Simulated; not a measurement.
A made-up structure of CH₄B₂O, closed shell:

B1  (-1.026, 0.349, -0.409)
C2  (-0.223, -0.731, -0.906)
B3  (0.517, -0.184, 0.198)
O4  (1.623, -0.220, 0.983)
H5  (-0.315, 0.823, 0.600)
H6  (0.352, -1.619, -0.974)
H7  (-0.230, -1.483, -1.672)
H8  (1.665, 0.437, 1.679)
(Å)

It is relaxed with PBE-D4/def2-SVP and then PBE0-D4/def2-TZVP. Atoms count as bonded within 1.22 times the sum of their covalent radii (H–H: 0.88 Å). The end point is not checked to be a true minimum.

Question: Does its bonding change? (A judgement: the text doesn't fix the answer.)

Answer: By the calculation: Yes. Formed: none; broken: B1–H5, C2–B3.

Where it ends: The first stage lowers the energy by 4.35 eV in 30 steps. It ends as CH₄B₂O ([CH2][B][BH][OH]):
```json
{"atom": "B1", "x (Å)": "0.0563", "y (Å)": "-0.6360", "z (Å)": "-0.4309"}
{"atom": "C2", "x (Å)": "-0.4680", "y (Å)": "-1.4198", "z (Å)": "-1.4466"}
{"atom": "B3", "x (Å)": "0.5701", "y (Å)": "0.2789", "z (Å)": "0.8429"}
{"atom": "O4", "x (Å)": "1.7939", "y (Å)": "0.8620", "z (Å)": "0.8487"}
{"atom": "H5", "x (Å)": "-0.1707", "y (Å)": "0.4238", "z (Å)": "1.7841"}
{"atom": "H6", "x (Å)": "-1.4607", "y (Å)": "-1.8582", "z (Å)": "-1.3858"}
{"atom": "H7", "x (Å)": "0.0731", "y (Å)": "-1.6452", "z (Å)": "-2.3611"}
{"atom": "H8", "x (Å)": "1.9695", "y (Å)": "1.3659", "z (Å)": "1.6470"}
```

Labels in which every atom is bracketed show which atoms are joined, not bond orders.

For scale, one of the runs: PBE0-D4/def2-TZVP relaxation, 148 basis functions, launched by `dft run in.yaml --threads 2 --pin off --events-out ev --progress --plain --max-ram 4352MiB`. Hardware: 2 CPU threads of an Arm Neoverse V2, shared host. Wall time about 16 s.
